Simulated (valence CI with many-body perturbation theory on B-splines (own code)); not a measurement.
The numbers below are computed, except where a source is named.
# Th⁵¹⁺: magnetic and hyperfine properties of the levels

Method: configuration interaction combined with many-body perturbation theory (CI+MBPT): three valence electrons over a frozen Dirac-Fock core [Kr], radial functions for each j: 9 s, 9 p, 10 d, 8 f, 5 g, 3 h, 1 i, with the one-electron correlation potential Σ1 (screened to all orders), the two-electron term Σ2, the three-electron term Σ3, Breit, model QED; selected single and double excitations, second order for the rest (own B-spline code, finite nucleus).

The last digits are not significant, and no measured levels were compared; by estimate large intervals hold to a few tenths of a per cent, small ones and those within an open d or f shell to about a per cent. Only levels of the ground parity were solved; by the run's estimate the other parity begins above the list, which can be wrong where configurations are misplaced.

A/g_I is the dipole constant over the nuclear g factor μ/I (μ in nuclear magnetons, uniformly magnetised nucleus), B/Q the quadrupole constant per barn. Both hold the static response of the core; the bare values leave it out. Large factors of s and p1/2 electrons are usually good to 5 to 10 %; those of open d and f shells near neutrality can be off by tens of per cent, and small factors of p3/2, d and f electrons come from cancelling terms and can be off by a factor of two or in sign, in half-filled shells by more. B is blank for J = 1/2, where it vanishes, and for nearly pure S terms. Energies count from the lowest level.

Levels are named by their leading jj configuration (3d3/2^4 stands for four electrons in 3d with j = 3/2), which in mixed levels can hold well under half, so a name can repeat and another be missing. Letters in brackets count levels of one name in rising energy.

```
                    Level  E (cm⁻¹)      g  A/g_I (MHz)  A/g_I bare  B/Q (MHz/b)  B/Q bare
          (4d3/2^3) J=3/2         0  0.744        63000       61400       -43700    -42500
(4d3/2^2 4d5/2) J=5/2 [a]    387240  1.059        34900       34800       -23400    -22800
    (4d3/2^2 4d5/2) J=3/2    410220  1.162        27600       28000        -6490     -6260
    (4d3/2^2 4d5/2) J=9/2    431220  1.029        39900       39600        47700     46000
    (4d3/2^2 4d5/2) J=7/2    431920  1.034        38700       38400        19000     18300
    (4d3/2^2 4d5/2) J=1/2    433420  1.791       -31400      -27900                       
(4d3/2^2 4d5/2) J=5/2 [b]    530910  1.216        23100       23700        74300     71800
(4d3/2 4d5/2^2) J=7/2 [a]    811080  1.134        27100       27400        -7980     -7810
    (4d3/2 4d5/2^2) J=9/2    833180  1.132        29300       29500        11100     10500
(4d3/2 4d5/2^2) J=3/2 [a]    850290  1.103        33500       33600       -40900    -39600
    (4d3/2 4d5/2^2) J=1/2    863120  1.532       -15500      -13300                       
(4d3/2 4d5/2^2) J=5/2 [a]    865140  1.323         7230        8410        46800     45200
   (4d3/2 4d5/2^2) J=11/2    872680  1.084        33400       33500        87000     84200
(4d3/2 4d5/2^2) J=5/2 [b]    906510  1.080        36100       36100       -16800    -16300
(4d3/2 4d5/2^2) J=7/2 [b]    906860  1.081        34800       34800        17700     17200
(4d3/2 4d5/2^2) J=3/2 [b]    990650  0.860        57600       56600        57800     56000
          (4d5/2^3) J=9/2   1256600  1.172        23200       23600         4150      4030
          (4d5/2^3) J=3/2   1309600  1.162        23700       24100         1780      1700
          (4d5/2^3) J=5/2   1351600  1.174        23200       23600         3830      3710
```

(1) Take the isotope of mass number 229, with I = 5/2, μ = 0.46 μN and Q = 3.11 b. What is the hyperfine structure of (4d3/2^2 4d5/2) J=3/2?

Results:

(1) From the table A = 5070 MHz, B = -20200 MHz. Shifts from the centre of gravity in MHz: F = 1: -40800, F = 2: -14500, F = 3: 9840, F = 4: 14000.

Cost: the calculation behind this took 92 s of wall time on one thread of Intel Xeon Platinum 8375C (Ice Lake). The host was shared with other jobs.
